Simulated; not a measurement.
Results of a calculation; reference values are marked as such.
Coulomb parameter of the 6d shell of the seaborgium ion Sg3+ in the model configuration [Rn] 5f14 6d2 7p1, as a second difference U = [E(n + 0.25) + E(n - 0.25) - 2 E(n)] / (0.25)^2 with all orbitals relaxed. "Bare": the charge of the atom changes with n. "Screened": the 7p shell takes up the change at fixed total charge, which measures U(6d,6d) + U(7p,7p) - 2 U(6d,7p). Code: a radial shooting solver on a logarithmic mesh with Libxc functionals. Model: scalar-relativistic Kohn-Sham, SCAN, spin-unpolarised, spherical densities, finite nucleus; meta-GGA in the generalised Kohn-Sham scheme; Fermi nuclear charge, rms radius 5.97 fm (estimated from 0.836 A^(1/3) + 0.57 fm).

case                      configuration  E - E(n) (eV)
start                 [Rn] 5f14 6d2 7p1          0.000
bare +0.25         [Rn] 5f14 6d2.25 7p1         -7.735
bare -0.25         [Rn] 5f14 6d1.75 7p1          8.410
screened +0.25  [Rn] 5f14 6d2.25 7p0.75         -2.693
screened -0.25  [Rn] 5f14 6d1.75 7p1.25          2.762

U(bare) = 10.803 eV, U(screened by 7p) = 1.110 eV, against the Slater integral F0(6d,6d) = 12.848 eV with frozen orbitals.

Run times: 5 timed runs behind this needed 0.19 to 0.22 s of wall time each (median 0.2 s), on one thread (processor not recorded).
